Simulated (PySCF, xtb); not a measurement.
silylmethoxysilane (CH8OSi2), SMILES [SiH3]CO[SiH3]. The values are those of a single conformer.

Harmonic wavenumbers (cm⁻¹) from GFN2-xTB in xtb 6.7.1 at its own minimum, in rising order: 42, 110, 128, 212, 267, 500, 538, 601, 631, 708, 744, 752, 773, 780, 785, 801, 818, 848, 1145, 1221, 1283, 1476, 2197, 2233, 2266, 2276, 2294, 2350, 2894, 2921.

Problem. What does B3LYP-D3(BJ)/def2-SVP in PySCF give at its own minimum? (Estimate from the structure and the level; the computed values follow.)

Solution. 38, 90, 142, 223, 232, 494, 562, 713, 734, 738, 779, 865, 921, 939, 948, 956, 963, 997, 1131, 1265, 1295, 1461, 2200, 2208, 2213, 2230, 2238, 2264, 2984, 3054. Paired by order, the mean absolute difference is 67 cm⁻¹ and the zero-point energies are 49.5 and 51.3 kcal/mol.
